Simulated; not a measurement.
One molecule, several partners

C₂H₄ (SMILES C=C) beside different partners, each pair relaxed from a docking trial to one local arrangement, named by its closest contact against the van der Waals radii; a more strongly bound one may exist. Pairs that react, share a proton or have a doubtful reference are left out. Counterpoise interaction energies from the frozen fragments; negative means bound. Gas-phase electronic energies, without zero-point energy, by CCSD(T) at an estimated basis limit (MP2 extrapolated from triple and quadruple zeta, plus CCSD(T) − MP2 in triple zeta); the program, def2-TZVPPD and QZVPPD, frozen cores, core potentials past krypton, on PBE0-D4/def2-TZVP (TZVPD for anions) structures. Extrapolation: Hartree–Fock as exp(−7.88 √X), correlation as X^−2.97.

| partner | closest contact, atom of C₂H₄ first (Å) | interaction energy (kcal/mol) |
| --- | --- | --- |
| HF | C···H 2.20 | ? |
| HBr | C···H 2.41 | -2.72 |
| OH⁻ | H···O 1.79 | -10.44 |
| SbH₃ | C···Sb 3.63 | -1.77 |
| H₂S | C···H 2.69 | -1.48 |
| CH₃Cl (SMILES CCl) | C···H 2.83 | -1.65 |

Task: What is the interaction energy with HF? (Judge from chemistry; the value comes from the calculation.)

Result: Computed: -4.51 kcal/mol. It counts from the two fragments frozen as in the pair.

Task: Which of these pairs would not bind at these structures without electron correlation? (A judgement: the text doesn't fix the answer.)

Result: By the calculation: HBr, SbH₃, CH₃Cl (SMILES CCl), H₂S: the Hartree–Fock interaction is repulsive at this distance, so correlation does the binding there; at its own, longer distance Hartree–Fock may still bind a polar pair.

T1 diagnostic: at most 0.026. The filled d shells of Br, Sb are correlated in sets not built for that, so values that involve them are less sure.

For scale, one of the runs: CCSD(T)/def2-TZVPPD, 281 basis functions, launched by `dft run in.yaml --threads 4 --pin off --events-out ev --progress --plain --max-ram 9574MiB`. Time: 2.7 min of wall clock on 4 CPU threads of an AMD EPYC 7R43; the host was shared. Peak host memory: 8 GiB.
